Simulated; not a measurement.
Results of a calculation; reference values are marked as such.
Neutral uranium, configuration [Rn] 5f3 6d1 7s2. Level of theory: Dirac Kohn-Sham, PBEsol, spin-unpolarised, spherical densities, point nucleus; open shells are shared between the two j in proportion to 2j + 1 (a radial shooting solver on a logarithmic mesh with Libxc functionals).

Normalised radial functions P(r) = r R(r) (large component), r in bohr:

```
   r/bohr * 5f5/2, o 5f7/2, + 6d5/2 (the largest magnitude, 0.875, reaches the edge; | marks zero, & curves that meet)
  0.00344                             &
 0.004814                             &
 0.006736                             &
 0.009427                             &
  0.01319                             &
  0.01846                             &
  0.02583                             &+
  0.03614                             &+
  0.05058                             |&+
  0.07078                             | &+
  0.09904                             |  +o*
   0.1375                             |+      &
   0.1924                           + |           &
   0.2692                        +    |           o*
   0.3767                           + |    *o
   0.5272                     *o      |    +
   0.7377       *o                    |       +
    1.032  *o                         | +
    1.445     &              +        |
    2.021            +&               |
    2.829           +        &        |
    3.927               +         &   |
    5.495                     +     o*|
    7.689                          + o*
    10.76                            +&
    15.06                             &
    21.07                             &
```

5f5/2: eigenvalue -3.720 eV, 1 radial node at r = 0.436 bohr, <r> = 1.48 bohr, 90 % of the charge inside 2.43 bohr. 5f7/2: eigenvalue -2.890 eV, 1 radial node at r = 0.442 bohr, <r> = 1.53 bohr, 90 % of the charge inside 2.54 bohr. 6d5/2: eigenvalue -2.167 eV, 3 radial nodes at r = 0.157, 0.420, 1.09 bohr, <r> = 3.37 bohr, 90 % of the charge inside 5.36 bohr.

Timing: the calculation behind this took 0.24 s of wall time on one thread (processor not recorded).
